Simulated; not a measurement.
`[CH3][Ga]([SiH3])[SH]` and `[CH3][Ga]([F])[SH]` differ in one atom or group.

PBE0-D4/def2-TZVP geometries, multiplicity 1. Each molecule was computed in one conformer, which needn't be the lowest.

Scalar relativity is left out up to krypton.

| property | `[CH3][Ga]([SiH3])[SH]` |
| --- | --- |
| LUMO energy (PBE/def2-TZVPP) / eV | -2.21 |
| HOMO energy (PBE0/def2-TZVPP) / eV | -7.54 |
| size of the dipole moment (ωB97M-V/def2-TZVPP) / D | 1.87 |
| HOMO–LUMO gap (PBE/def2-TZVPP) / eV | 4.17 |
| HOMO energy (B3LYP/def2-TZVPP) / eV | -7.29 |
| LUMO energy (B3LYP/def2-TZVPP) / eV | -1.68 |

What does the change do to each property? (Estimate.)

The calculation gave: 
| property | `[CH3][Ga]([F])[SH]` | shift |
| --- | --- | --- |
| LUMO energy (PBE/def2-TZVPP) / eV | -1.49 | 0.72 |
| HOMO energy (PBE0/def2-TZVPP) / eV | -7.87 | -0.33 |
| size of the dipole moment (ωB97M-V/def2-TZVPP) / D | 3.34 | 1.47 |
| HOMO–LUMO gap (PBE/def2-TZVPP) / eV | 5.14 | 0.97 |
| HOMO energy (B3LYP/def2-TZVPP) / eV | -7.61 | -0.32 |
| LUMO energy (B3LYP/def2-TZVPP) / eV | -0.98 | 0.70 |

With PBE0 the HOMO falls by 0.33 eV and the LUMO rises by 0.76 eV, so the gap widens by about 1.09 eV. PBE moves the HOMO by -0.26 eV and ωB97M-V by -0.44 eV. Dipoles are sizes alone; their direction can turn.

B3LYP here is the variant with VWN-RPA as its local correlation; programs differ in this.

Positive LUMOs are unbound, so they and the gaps depend on the basis.

Wall-clock times of runs on species here (8 to 11 atoms): PBE0-D4/def2-TZVPP single point (2 runs), 2.4 to 3.3 s each; B97M-V/def2-TZVPP single point, 8 s; wB97M-V/def2-TZVPP single point (2 runs), 9 to 12 s each; PBE0-D4/def2-TZVP relaxation (2 runs), 46 to 90 s each; PBE0-D4/def2-TZVP vibrational analysis, 93 s. They ran on 4 threads of Arm Neoverse V1 or Arm Neoverse V2 (where recorded). Some hosts were shared with other jobs. The program was a development build.
